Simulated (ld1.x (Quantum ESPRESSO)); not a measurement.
Which change was made? (Po, TM)

```
Element                 : polonium (Po)
Generator               : ld1.x (Quantum ESPRESSO) 7.5
Type                    : norm-conserving Troullier–Martins (Kleinman–Bylander form)
Functional              : PBE
Relativity              : scalar-relativistic
Frozen core             : [Xe] 4f14
Valence charge          : 16
Reference configuration : 5d10 6s2 6p4
Partial waves           : 6p (bound): rc 1.75 bohr; 5d (bound): rc 1.20 bohr; 6s (bound): rc 1.85 bohr
Local potential         : the s channel
Core correction         : none
```

Cutoffs, loose and tight: the cutoffs (Ry, on a coarse ladder) from which the occupation-weighted sum of valence levels, in a spherical-Bessel basis at the reference potential, stays within 10 and 1 mRy of its value at 400 Ry. They do not see the model core or the augmentation charge, which bear on the density cutoff. Test errors are all-electron minus pseudo excitation energies from the reference, over the configurations 5d10 6s2 6p3; 5d10 6s2 6p2; 5d10 6s2 6p1; 5d10 6s1 6p4; 5d10 6s1 6p5; 5d9 6s2 6p5; 5d10 6s2 6p0; variants that change the core or the reference have their own tests.

The base gives: outcome: generated; cutoff, loose: 100 Ry; cutoff, tight: 140 Ry; bound ghosts: none; largest test error (meV): -140.

Problem. After one change the result is: outcome: generated, misses its reference levels by 0.77 eV; bound ghosts: p, s (extra level of the local part); largest test error (meV): +474. Which change was it?
A. wave 6s (bound): rc 1.85 bohr becomes 6s (bound): rc 1.20 bohr
B. wave 6s (bound): rc 1.85 bohr becomes 6s (bound): rc 1.38 bohr
C. wave 6s (bound): rc 1.85 bohr becomes 6s (bound): rc 2.58 bohr

Solution. A. The others give: wave 6s (bound): rc 1.85 bohr becomes 6s (bound): rc 1.38 bohr → outcome: generated; cutoff, loose: 110 Ry; cutoff, tight: 200 Ry; bound ghosts: p; largest test error (meV): +94 | wave 6s (bound): rc 1.85 bohr becomes 6s (bound): rc 2.58 bohr → outcome: generated; cutoff, loose: 100 Ry; cutoff, tight: 140 Ry; bound ghosts: none; largest test error (meV): +74.

Cost: 4 timed runs behind this needed 2.8 to 4.3 s of wall time each, on one thread (processor not recorded).
